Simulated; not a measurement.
Someone proposes this structure and relaxes it. H8O2Si3 (intended: SMILES O[SiH2][Si@H](O)[SiH3]), positions of Si3 and O4 exchanged.

```xyz
13

O      1.7110     1.5133    -0.8404
Si     1.7775     0.1276     0.1699
Si    -0.3367    -1.5149    -1.6593
O     -0.1229    -1.0293    -0.0269
Si    -1.8318     0.2626     0.6026
H      0.9808     2.0645    -0.4613
H      1.9506     0.5455     1.5691
H      2.9082    -0.7203    -0.2350
H     -0.0640    -2.2185     0.8356
H     -0.3651    -0.6682    -2.1724
H     -1.6370     0.6793     1.9991
H     -1.8830     1.4509    -0.2617
H     -3.0875    -0.4924     0.4806
```
Charge 0, spin multiplicity 1.

Does this structure survive relaxation with B3LYP (VWN5)/def2-TZVP, restricted, and what comes out?

After 66 energy evaluations the energy has fallen by 253.2 kcal/mol and it ends as a complex of H6OSi2 + H2OSi (closest contact Si3···H13 2.1 Å). Against the start: Newly counted as bonds: Si2–Si5 (3.64 → 2.36 Å), O4–H9 (1.47 → 0.96 Å). The end point (C1): minimum of the loosely bound pieces.

Final geometry:
```xyz
13

O      1.7951     2.3051     0.1370
Si     1.1948     0.7554     0.0875
Si    -1.3295    -2.3660    -0.6586
O      0.2653    -2.4608    -0.1385
Si    -1.1677     0.8239     0.1478
H      1.6886     2.8145     0.9442
H      1.6804    -0.0303     1.2509
H      1.6931     0.1843    -1.1767
H      0.4054    -3.0429     0.6153
H     -1.0257    -1.4249    -1.8252
H     -1.6408     1.5467     1.3598
H     -1.7839     1.4563    -1.0417
H     -1.7749    -0.5610     0.2981
```

Another start of this set ends 34.8 kcal/mol lower at this level (the intended structure, SMILES O[SiH2][Si@H](O)[SiH3]; C1). On the way the run lingered on a plateau 22.6 kcal/mol above its end. Distances between the pieces and their soft modes are only loosely converged. Bonds are judged by distance (1.2 times the sum of covalent radii, 1.32 for bridging hydrogen, 1.5 where pieces are held stiffly; atoms across a flat four-ring of two O, N, S or halogen bridges, and doubly bridged s-block atoms, are not joined).
